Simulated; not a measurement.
[CuMe4]- (C₄H₁₂Cu⁻). The state is a triplet with charge -1. Geometry PBE-D4/def2-SVPD; atoms count from 1.

```tsv
atom	x (Å)	y (Å)	z (Å)
Cu1	-0.065	-0.368	0.297
C2	-1.437	0.777	-0.826
H3	-1.534	1.767	-0.345
H4	-2.365	0.177	-0.765
H5	-1.040	0.831	-1.856
C6	0.071	-1.980	-0.939
H7	0.103	-1.661	-2.005
H8	-0.798	-2.668	-0.820
H9	0.999	-2.565	-0.738
C10	1.687	0.638	-0.315
H11	2.444	0.271	0.404
H12	1.490	1.720	-0.201
H13	1.907	0.344	-1.357
C14	-0.325	0.540	2.099
H15	-0.109	1.630	2.030
H16	0.348	0.113	2.880
H17	-1.375	0.432	2.459
```

At PBE0-D4/def2-TZVPD a singlet of charge -1 lies 1.72 eV below the triplet, each at its own geometry.

Q: Estimate the Mulliken populations from the PBE0/def2-TZVPD orbitals of the program.

A: 
```json
{"atom": "Cu1", "charge (e)": "-0.47", "spin (α − β)": "0.74", "d electrons": "9.34"}
{"atom": "C2", "charge (e)": "-0.55", "spin (α − β)": "0.61", "d electrons": "–"}
{"atom": "H3", "charge (e)": "0.13", "spin (α − β)": "-0.04", "d electrons": "–"}
{"atom": "H4", "charge (e)": "0.12", "spin (α − β)": "0.00", "d electrons": "–"}
{"atom": "H5", "charge (e)": "0.14", "spin (α − β)": "-0.03", "d electrons": "–"}
{"atom": "C6", "charge (e)": "-0.51", "spin (α − β)": "0.08", "d electrons": "–"}
{"atom": "H7", "charge (e)": "0.09", "spin (α − β)": "-0.02", "d electrons": "–"}
{"atom": "H8", "charge (e)": "0.16", "spin (α − β)": "0.02", "d electrons": "–"}
{"atom": "H9", "charge (e)": "0.15", "spin (α − β)": "0.01", "d electrons": "–"}
{"atom": "C10", "charge (e)": "-0.55", "spin (α − β)": "0.61", "d electrons": "–"}
{"atom": "H11", "charge (e)": "0.12", "spin (α − β)": "0.00", "d electrons": "–"}
{"atom": "H12", "charge (e)": "0.14", "spin (α − β)": "-0.03", "d electrons": "–"}
{"atom": "H13", "charge (e)": "0.13", "spin (α − β)": "-0.04", "d electrons": "–"}
{"atom": "C14", "charge (e)": "-0.51", "spin (α − β)": "0.08", "d electrons": "–"}
{"atom": "H15", "charge (e)": "0.09", "spin (α − β)": "-0.02", "d electrons": "–"}
{"atom": "H16", "charge (e)": "0.16", "spin (α − β)": "0.02", "d electrons": "–"}
{"atom": "H17", "charge (e)": "0.15", "spin (α − β)": "0.01", "d electrons": "–"}
```
Mulliken values depend strongly on the basis. With diffuse functions, as here, like atoms can get unlike values, and bond orders can come out too low or too high.

Q: Where does the spin sit?

A: Summed by element: Cu 0.74, C 1.38, H -0.13, of 2 unpaired in all. Largest on single atoms: Cu1 0.74, C2 0.61, C10 0.61.

Q: And the Mayer bond orders between heavy atoms (over 0.3)?

A: Cu1–C2 0.39 (2.11 Å); Cu1–C6 0.34 (2.04 Å); Cu1–C10 0.39 (2.11 Å); Cu1–C14 0.34 (2.04 Å).
